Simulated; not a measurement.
Nb4+, configuration [Kr] 4f1 (not the ground configuration). Method: scalar-relativistic Kohn-Sham, r2SCAN, spin-polarised, spherical densities, finite nucleus; open shells are filled with parallel spins first (spin-orbit coupling, left out, can overturn this in heavy ions); meta-GGA in the generalised Kohn-Sham scheme; Fermi nuclear charge, rms radius 4.324 fm; computed with a radial shooting solver on a logarithmic mesh with Libxc functionals.

Normalised radial functions P(r) = r R(r), r in bohr:

r,4p up,4f up
0.003336,0.0040,0.0000
0.005138,0.0086,0.0000
0.007851,0.0183,0.0000
0.01209,0.0386,0.0000
0.01863,0.0778,0.0000
0.02846,0.1445,0.0000
0.04384,0.2421,0.0001
0.067,0.3311,0.0004
0.1032,0.3073,0.0016
0.159,0.0344,0.0059
0.2429,-0.3946,0.0184
0.3741,-0.4976,0.0503
0.5763,0.1244,0.1176
0.8806,0.8972,0.2372
1.356,0.9242,0.4065
2.073,0.3780,0.5583
3.193,0.0513,0.5563
4.918,0.0015,0.2816
7.515,0.0000,0.0466

4p up: eigenvalue -84.874 eV, 2 radial nodes at r = 0.165, 0.541 bohr, <r> = 1.24 bohr, 90 % of the charge inside 1.81 bohr. 4f up: eigenvalue -19.916 eV, 0 radial nodes, <r> = 2.97 bohr, 90 % of the charge inside 4.53 bohr.

The run behind this needed 0.19 s of wall time on one thread (processor not recorded).
